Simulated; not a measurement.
C4H14Si4, a cluster cut from wurtzite SiC (hydrogen-capped). The state is a singlet with charge 0. Geometry PBE-D4/def2-SVP; atoms count from 1.

```xyz
22

Si   -0.600    1.101   -1.594
C     1.015    0.095   -1.747
Si   -0.076    1.406    1.461
C    -1.322    0.824    0.145
C     1.526    0.385    1.271
Si    1.385   -0.863   -0.152
Si   -1.707   -1.023    0.394
C    -0.083   -2.010    0.207
H    -0.328    2.570   -1.806
H    -1.597    0.658   -2.637
H     1.862    0.776   -1.976
H     0.938   -0.614   -2.598
H     0.212    2.875    1.276
H    -0.662    1.216    2.838
H    -2.262    1.410    0.248
H     2.385    1.064    1.086
H     1.744   -0.154    2.218
H     2.661   -1.658   -0.291
H    -2.720   -1.476   -0.628
H    -2.300   -1.241    1.764
H    -0.185   -2.751   -0.614
H     0.115   -2.589    1.134
```

Question: Estimate the Mulliken populations from the PBE0/def2-TZVP orbitals of the program.

Answer: 
| atom | charge (e) |
| --- | --- |
| Si1 | 0.18 |
| C2 | -0.43 |
| Si3 | 0.18 |
| C4 | -0.36 |
| C5 | -0.43 |
| Si6 | 0.24 |
| Si7 | 0.18 |
| C8 | -0.43 |
| H9 | -0.02 |
| H10 | -0.02 |
| H11 | 0.14 |
| H12 | 0.14 |
| H13 | -0.02 |
| H14 | -0.02 |
| H15 | 0.12 |
| H16 | 0.14 |
| H17 | 0.14 |
| H18 | -0.03 |
| H19 | -0.02 |
| H20 | -0.02 |
| H21 | 0.14 |
| H22 | 0.14 |
Mulliken values and Mayer orders depend strongly on the basis.

Question: And the Mayer bond orders between bonded heavy atoms (over 0.3)?

Answer: Si1–C2 0.97 (1.91 Å); Si1–C4 0.97 (1.90 Å); C2–Si6 0.97 (1.90 Å); Si3–C4 0.97 (1.90 Å); Si3–C5 0.97 (1.91 Å); C4–Si7 0.97 (1.90 Å); C5–Si6 0.97 (1.90 Å); Si6–C8 0.97 (1.90 Å); Si7–C8 0.97 (1.91 Å).
